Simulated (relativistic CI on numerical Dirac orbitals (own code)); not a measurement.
Rn⁷⁰⁺: computed level list

Computed by Dirac-Coulomb-Breit CI, orbitals from a KLI potential per configuration, a model potential for QED, unscaled Slater integrals (own radial code, finite nucleus).

Configurations in the expansion (outside the closed core [Ne]): 3s2.3p4, 3s2.3p3.3d, 3s.3p5, 3p6, 3s.3p4.3d, 3s.3p3.3d2, 3p5.3d, 3s2.3p2.3d.4p, 3s2.3p3.4s, 3s.3p3.3d.4s, 3p5.4s, 3s2.3p3.4p, 3s2.3p2.3d2, 3s2.3p.3d3, 3s.3p2.3d3, 3s2.3p.3d2.4s, 3s2.3p.3d2.4p, 3p4.3d2, 3p3.3d3, 3p3.3d2.4s, 3p3.3d2.4p. Double excitations out of closed p, d and f shells are left out; levels of such configurations are missing from the list, as are those of other unlisted configurations, and high levels can miss mixing partners.

The lowest level is 3s2.3p4 3P_2, with 67 % of that term; Hund's rules for 3s2.3p4 give 3P with J = 2, in agreement.

```
No.    Configuration  Term  J   E (eV)   %  Next component (%)  Landé g
  1          3s2.3p4    3P  2     0.00  67               32 1D    1.320
  2          3s2.3p4    1S  0    24.30  65               35 3P         
  3      3p3(2P°).3d   3D°  2   285.08  32              29 3F°    1.039
  4      3p3(2P°).3d   3D°  1   296.05  35              27 3P°    1.079
  5      3p3(2P°).3d   3P°  0   296.25  64              25 5D°         
  6      3p3(2P°).3d   3F°  3   296.27  27              22 3G°    1.067
  7      3p3(2P°).3d   3F°  4   450.72  51              24 5D°    1.239
  8      3p3(2D°).3d   3D°  2   460.73  34              29 3P°    1.215
  9      3p3(2P°).3d   3D°  3   482.71  46              20 1F°    1.206
 10      3p3(4S°).3d   3D°  1   497.14  33              29 3P°    1.059
 11  3p2(1S).3d2(3F)    3F  2   583.13  41               22 5G    0.759
 12  3p2(3P).3d2(1S)    3P  0   614.77  59               26 5D         
 13          3s2.3p4    3P  1   727.20  99                        1.484
 14          3s2.3p4    1D  2   738.40  67               32 3P    1.140
 15  3p2(1S).3d2(3F)    3F  3   755.64  33               21 5G    1.066
 16  3p2(1S).3d2(3P)    3P  2   769.09  23               19 3F    1.159
 17  3p2(1S).3d2(1G)    1G  4   774.82  26               24 3F    1.046
 18  3p2(1S).3d2(3P)    3P  1   775.80  38               31 5D    1.495
 19  3p2(1S).3d2(3F)    3F  4   938.87  32               16 3G    1.173
 20  3p2(1S).3d2(3P)    3P  2   950.70  22               19 3F    1.195
 21           3s.3p5   3P°  2   961.90  85    7 3s2.3p3.3d 3P°    1.456
 22  3p2(3P).3d2(1S)    3P  0   983.02  62               22 1S         
 23           3s.3p5   1P°  1   983.41  30   19 3s2.3p3.3d 5D°    1.180
 24      3p3(2D°).3d   3F°  2   999.89  44              30 5D°    1.025
 25      3p3(4S°).3d   5D°  0  1001.83  54              23 3P°         
 26      3p3(2D°).3d   3D°  1  1005.49  40              26 5D°    1.013
 27      3p3(2D°).3d   3G°  3  1009.51  36              26 3F°    1.055
 28      3p3(2D°).3d   3G°  4  1018.29  50              38 1G°    1.034
 29      3p3(2P°).3d   3F°  2  1035.75  68              21 1D°    0.792
 30      3p3(2D°).3d   3D°  3  1052.89  35              26 1F°    1.155
```

Energies count from the lowest computed level; ° marks odd parity. Percentages are summed over parent terms; the parents shown are those of the largest component, closed shells are left out there.

The mean weight of the leading LS term, summed over parents, in these 30 levels is 47 %, and that of the leading jj configuration (from the same eigenvectors) 96 %, so jj coupling describes them better and the LS labels are nominal.

At this charge energies of transitions that change n are usually good to better than 1 %, and those within a shell (Δn = 0) to a few per cent.

LS names give the leading component of a level, which can be under half, so a name can repeat, a term be missing and a line seem to break the LS rules.

Run time: the run behind this took 2.3 s of wall time on one thread of Intel Xeon Platinum 8375C (Ice Lake). The host was shared, so the time is rough.
